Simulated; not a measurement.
Reaction (redistribution): `C[O][Al]([OH])[CH2]Cl` + `[SiH3]O[SiH2]Br` → `C[O][AlH][CH2]Cl` + `O[SiH](Br)O[SiH3]`

Gas-phase electronic energies from the program, PBE0-D4/def2-TZVP geometries. CCSD(T)/CBS is the MP2 limit (def2-TZVPP, def2-QZVPP) plus CCSD(T) − MP2 in def2-TZVPP, frozen cores. DFT in def2-TZVPP. For Br outer-core shells are correlated without core-valence functions, which leaves a few kJ/mol of doubt a bond. Scalar relativity is left out up to krypton. Each species was taken in one conformer, which may not be the lowest. Close contacts that the SMILES don't draw, and that count in the energies: Cl···Al 2.55 Å in `C[O][AlH][CH2]Cl`.

(1) Is it downhill or uphill in electronic energy at CCSD(T)/CBS, and by how much? (Estimate.)

(2) What do these levels give: r2SCAN-D4, PBE0-D4, PBE, r2SCAN, MP2/def2-TZVPP, CCSD(T)/def2-TZVPP? (An estimate is asked.)

Largest T1 diagnostic among the species: 0.012.

Results:

(1) Computed: Uphill: ΔE = +19.3 kJ/mol.

(2) The program gave: r2SCAN-D4 15.1, PBE0-D4 16.0, PBE 18.1, r2SCAN 15.4, MP2/def2-TZVPP 20.7, CCSD(T)/def2-TZVPP 19.6 kJ/mol.

The D4 term adds −3.1 kJ/mol with B3LYP and −1.5 kJ/mol with PBE0; it sums over pairs of atoms, weighted by their polarisabilities, and B3LYP, whose exchange is more repulsive, gets the larger term.

B3LYP here is the variant with VWN-RPA as its local correlation; programs differ in this.

Wall-clock times of runs on species here: PBE0-D4/def2-TZVP vibrational analysis (2 runs), 53 s to 3 min each. They ran on 2 to 4 threads of AMD EPYC 7B13 or AMD EPYC 7R13, plus one NVIDIA H100 GPU for one of the runs. Shared hosts and GPUs; development build.
